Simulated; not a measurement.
Q: Bh, 107 electrons, occupied as [Rn] 5f13 6d5 7s1 7p2 (not the ground configuration). Calculated with a radial shooting solver on a logarithmic mesh with Libxc functionals: Dirac Kohn-Sham, PBE, spin-unpolarised, spherical densities, point nucleus; open shells fill j = l - 1/2 first. Some entries of the table are withheld. Estimate them.

orbital,occ.,eigenvalue (Ry),<r> (bohr),r(max) (bohr)
1s1/2,2,-12507.70,0.01063,0.005883
2s1/2,2,-2486.362,0.04373,0.03761
2p1/2,2,-2405.408,0.03450,0.02535
2p3/2,4,-1786.524,0.04706,0.03652
3s1/2,2,-657.2692,0.1153,0.1077
3p1/2,2,-621.2059,0.1074,0.09869
3p3/2,4,-473.0662,0.1297,0.1205
3d3/2,4,-420.9598,(1),0.09143
3d5/2,6,-394.3455,(2),0.09686
4s1/2,2,-182.8848,0.2480,0.2386
4p1/2,2,-166.1008,0.2445,0.2337
4p3/2,4,-124.6806,0.2860,0.2740
4d3/2,4,-99.70542,0.2781,0.2601
4d5/2,6,-92.73522,0.2894,0.2707
4f5/2,6,-59.87450,0.2696,(3)
4f7/2,8,-57.86508,0.2749,(4)
5s1/2,2,-45.39109,0.4957,0.4791
5p1/2,2,(5),0.5074,0.4864
5p3/2,4,(6),0.5912,0.5639
5d3/2,4,(7),0.6329,0.5878
5d5/2,6,(8),0.6593,0.6105
6s1/2,2,-7.68307,1.043,0.9704
6p1/2,2,-5.30602,1.132,1.032
5f5/2,6,-3.41375,0.8087,0.6773
6p3/2,4,-3.17495,1.376,1.232
5f7/2,7,-3.10453,0.8292,0.6910
7s1/2,1,-0.69016,2.721,2.340
6d3/2,4,-0.65623,1.932,1.544
6d5/2,1,-0.50897,2.089,1.640
7p1/2,2,(9),3.523,2.856
7p3/2,0,(10),4.757,3.745

A: 
(1) 3d3/2 <r> (bohr): 0.1109
(2) 3d5/2 <r> (bohr): 0.1171
(3) 4f5/2 r(max) (bohr): 0.2230
(4) 4f7/2 r(max) (bohr): 0.2275
(5) 5p1/2 eigenvalue (Ry): -38.22594
(6) 5p3/2 eigenvalue (Ry): -26.82066
(7) 5d3/2 eigenvalue (Ry): -16.70101
(8) 5d5/2 eigenvalue (Ry): -15.04983
(9) 7p1/2 eigenvalue (Ry): -0.27123
(10) 7p3/2 eigenvalue (Ry): -0.12557

Run time: the run behind this took 0.34 s (wall time) on one thread (processor not recorded).
